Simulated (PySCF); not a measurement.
A side-by-side comparison of computed properties.

First species: C4H8O.
Atom-mapped SMILES: `[CH3:1]/[CH:2]=[CH:3]/[O:4][CH3:5]` (hydrogens: H6, H7, H8 on C1; H9 on C2; H10 on C3; H11, H12, H13 on C5)

Second species: Ti(OH)Cl3 (singlet state).
SMILES: `[OH][Ti]([Cl])([Cl])[Cl]`

Levels: CAM-B3LYP/def2-SVPD for HOMO energy, LUMO energy, HOMO–LUMO gap and static isotropic polarisability; TDDFT CAM-B3LYP/def2-SVPD for lowest singlet excitation; TDA CAM-B3LYP/def2-SVPD for lowest triplet excitation (Tamm–Dancoff). Geometries: PBE0-D3(BJ)/def2-SVP. Each structure is a single optimised conformer of the isolated species, non-relativistic unless stated. Electronic properties by PySCF.

Dipoles, sizes and rotational constants follow the conformer. The torsions of the flexible species, by atom-mapped SMILES:
- `[CH3:1]/[CH:2]=[CH:3]/[O:4][CH3:5]`: C2–C3–O4–C5 0°

| property | column X | column Y |
| --- | --- | --- |
| HOMO energy | -10.58 eV | -7.68 eV |
| LUMO energy | -2.30 eV | 1.44 eV |
| HOMO–LUMO gap | 8.28 eV | 9.12 eV |
| lowest singlet excitation | 4.60 eV | 6.26 eV |
| lowest triplet excitation (Tamm–Dancoff) | 4.29 eV | 4.29 eV |
| static isotropic polarisability | 83.3 au | 56.4 au |

(1) Which column belongs to which species?

(2) How does each property change from the first species to the second?

Answers

(1) Column X is the second species and column Y the first. The first has 13 atoms and 40 electrons, the second 6 and 82.

(2) HOMO energy -2.90 eV; LUMO energy -3.74 eV; HOMO–LUMO gap -0.84 eV; lowest singlet excitation -1.66 eV; lowest triplet excitation (Tamm–Dancoff) 0.00 eV; static isotropic polarisability +26.9 au.

On the first: S1 lies 2.86 eV below the HOMO–LUMO gap; its leading configuration is HOMO→LUMO, weight 0.90. The principal polarisabilities are 43.8, 53.2 and 72.2 au; their mean is the isotropic value.

On the second: The vertical singlet–triplet gap S1 − T1 is 0.31 eV (TDDFT singlet less Tamm–Dancoff triplet). The principal polarisabilities are 74.3, 87.3 and 88.2 au; their mean is the isotropic value.

Run times: of two timed runs behind this (TDDFT CAM-B3LYP/def2-SVPD; inputs of 6 to 13 atoms), the shorter took 31 s of wall time and the longer 59 s, on one thread of AMD EPYC (where recorded). Some hosts were shared with other jobs.
